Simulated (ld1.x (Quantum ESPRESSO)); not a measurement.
lithium (Li): TM pseudisation with PBE, scalar-relativistic reference atom.

ld1.x (Quantum ESPRESSO) 7.5 input, shortened:

```
&input
   title='Li', zed=3., rel=1, dft='PBE', iswitch=3,
   config='[He] 2s0 2p1'
 /
 &inputp
   pseudotype=2, tm=.true., lloc=0,
   nlcc=.false.
 /
2
2P  2  1   1.00   0.00  4.20  4.20  0.0
2S  1  0   0.00   0.00  2.65  2.65  0.0
 &test
   configts(1)='2s0 2p1'
 /
```

All-electron outer shells of the reference configuration (PBE, scalar-relativistic, ld1.x):

| shell | level (eV) | outermost node (bohr) | outermost maximum (bohr) |
| --- | --- | --- | --- |
| 1s | -53.36 | – | 0.36 |
| 2s | -3.35 | 0.83 | 3.12 |
| 2p | -1.56 | – | 3.86 |

Task: Estimate the cutoffs (Ry, on a coarse ladder) from which the occupation-weighted sum of valence levels, in a spherical-Bessel basis at the reference potential, stays within 10 and 1 mRy of its value at 400 Ry.

Result: 6 Ry and 6 Ry.

Task: Does the potential have ghost states?

Result: No extra level below or beside the all-electron valence levels (p, s, d, f tested).

Task: Tests: 2s1 2p0; 2s0.5 2p0. Which has the largest error in its energy relative to the reference configuration, and how large is it?

Result: 2s1 2p0, with -3.0 meV (all-electron minus pseudo) on -1.79 eV.

Cost: the calculation behind this took 0.56 s (wall time) on one thread (processor not recorded).
